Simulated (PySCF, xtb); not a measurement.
C₂H₄Cl₂Si, SMILES Cl/C=C\[SiH2]Cl. Other conformers were not sampled.

Harmonic wavenumbers (cm⁻¹) from GFN2-xTB (xtb 6.7.1) at its own minimum, in rising order: 41, 93, 147, 289, 462, 496, 529, 582, 681, 705, 731, 770, 800, 885, 1149, 1259, 1630, 2262, 2285, 3046, 3062.

Task: What does PySCF with PBE-D3(BJ)/def2-SVP give at its own minimum? (An estimate is asked for; the answer gives what the named calculation found.)

Result: 42, 97, 171, 297, 477, 552, 577, 667, 671, 698, 783, 831, 910, 914, 1096, 1255, 1595, 2179, 2185, 3100, 3128. Paired by order, the mean absolute difference is 43 cm⁻¹ and the zero-point energies are 31.3 and 31.8 kcal/mol.
